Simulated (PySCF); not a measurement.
Order these species by their calculated properties.

Each SMILES stands for a single optimised conformer of the isolated species, non-relativistic unless stated; the electronic structure was computed with PySCF and density fitting.

Dipoles, sizes and rotational constants follow the conformer. The torsions of the flexible species, by atom-mapped SMILES:
- `[CH2:1]=[CH:2][CH:3]1[CH:4]=[CH:5][CH:6]=[CH:7][CH:8]=[CH:9]1`: C1–C2–C3–C4 56°
- `[CH3:1][c:2]1[cH:3][c:4](=[O:5])[c:6]([C:7]([F:8])([F:9])[F:10])[cH:11][o:12]1`: C4–C6–C7–F8 180°
- `[CH2:1]=[C:2]([CH3:3])[c:4]1[cH:5][cH:6][cH:7][cH:8][cH:9]1`: C1–C2–C4–C5 -144°
- `[CH2:1]=[CH:2][c:3]1[cH:4][cH:5][cH:6][cH:7][c:8]1[NH2:9]`: C1–C2–C3–C4 32°, H–N9–C8–C7 -155°, H–N9–C8–C7 -17°
- `[CH3:1][O:2][C@H:3]1[CH2:4][C@:5]([CH3:6])([C:7](=[O:8])[OH:9])[CH2:10]1`: C1–O2–C3–C4 76°, C4–C5–C7–O8 5°, H–O9–C7–C5 179°
- `[CH3:1]/[N:2]=[CH:3]\[C@H:4]([F:5])[O:6][C:7]([F:8])([F:9])[F:10]`: N2–C3–C4–F5 -173°, C3–C4–O6–C7 -167°, C4–O6–C7–F8 57°
- `[CH2:1]=[CH:2][CH2:3][CH2:4][CH3:5]`: C1–C2–C3–C4 118°, C2–C3–C4–C5 180°
- `[CH2:1]=[CH:2][C:3]#[C:4][C:5](=[O:6])[O:7][CH2:8][C:9]([F:10])([F:11])[F:12]`: C4–C5–O7–C8 -178°, C5–O7–C8–C9 105°, O7–C8–C9–F10 -56°
- `[CH3:1][C:2](=[O:3])[O:4][CH2:5][S:6](=[O:7])(=[O:8])[O-:9]`: C1–C2–O4–C5 -155°, C2–O4–C5–S6 64°, O4–C5–S6–O7 -146°

The conformers of `FC[C@H]1CCC[SiH2]C1` and `C/C=C(\CCOC)C(=O)O` aren't listed.

(1) Rank by dipole moment, highest first (PBE0/pcSseg-1 at GFN2-xTB geometries).
A. `C=CC1C=CC=CC=C1`
B. `CC1=CC(=O)C(C(F)(F)F)=CO1`
C. `C=C(C)C#C[C@H](C)C#N`
D. `CO[C@H]1C[C@](C)(C(=O)O)C1`
E. `C=C(C)c1ccccc1`
F. `C=Cc1ccccc1N`

(2) Rank by HOMO energy, highest first (PBE0/pcSseg-1 at GFN2-xTB geometries).
A. `C/C=C(\CCOC)C(=O)O`
B. `C=Cc1ccccc1N`
C. `CO[C@H]1C[C@](C)(C(=O)O)C1`
D. `C=C(C)c1ccccc1`
E. `C/N=C\[C@H](F)OC(F)(F)F`
F. `FC[C@H]1CCC[SiH2]C1`
G. `C=C(C)C#C[C@H](C)C#N`

(3) Give the two extremes of that set in hartree.

(4) Rank by HOMO–LUMO gap, lowest first (PBE0/pcSseg-1 at GFN2-xTB geometries).
A. `Cc1cc(=O)c(C(F)(F)F)co1`
B. `C=CC#CC(=O)OCC(F)(F)F`
C. `C=CCCC`
D. `FC[C@H]1CCC[SiH2]C1`
E. `C=CC1C=CC=CC=C1`

(5) By how much do the two ends of that ranking differ?

(6) Rank by smallest rotational constant, lowest first (GFN2-xTB).
A. `C=C(C)c1ccccc1`
B. `CC(=O)OCS(=O)(=O)[O-]`
C. `C=CCCC`
D. `OC(=O)[C@]1(C[C@H](OC)C1)C`

## Answers

(1) B (6.30 D), C (3.67 D), F (1.71 D), D (0.61 D), E (0.35 D), A (0.13 D).

(2) B (-5.85 eV), D (-6.64 eV), G (-7.13 eV), C (-7.24 eV), A (-7.35 eV), E (-7.64 eV), F (-7.87 eV).

(3) `FC[C@H]1CCC[SiH2]C1`: -0.289 Eh; `C=Cc1ccccc1N`: -0.215 Eh.

(4) B (5.59 eV), E (5.78 eV), A (6.04 eV), C (7.93 eV), D (9.04 eV).

(5) By 3.45 eV, between `FC[C@H]1CCC[SiH2]C1` and `C=CC#CC(=O)OCC(F)(F)F`.

(6) D (0.725 GHz), A (0.955 GHz), B (1.086 GHz), C (2.138 GHz).

Cost: 12 timed runs behind this (PBE0/pcSseg-1 NMR shielding; inputs of 14 to 22 atoms) needed 9.7 to 94 s of wall time each (median 46 s), on one thread of Arm Neoverse N1 or Arm Neoverse V1 (where recorded). Some hosts were shared with other jobs.
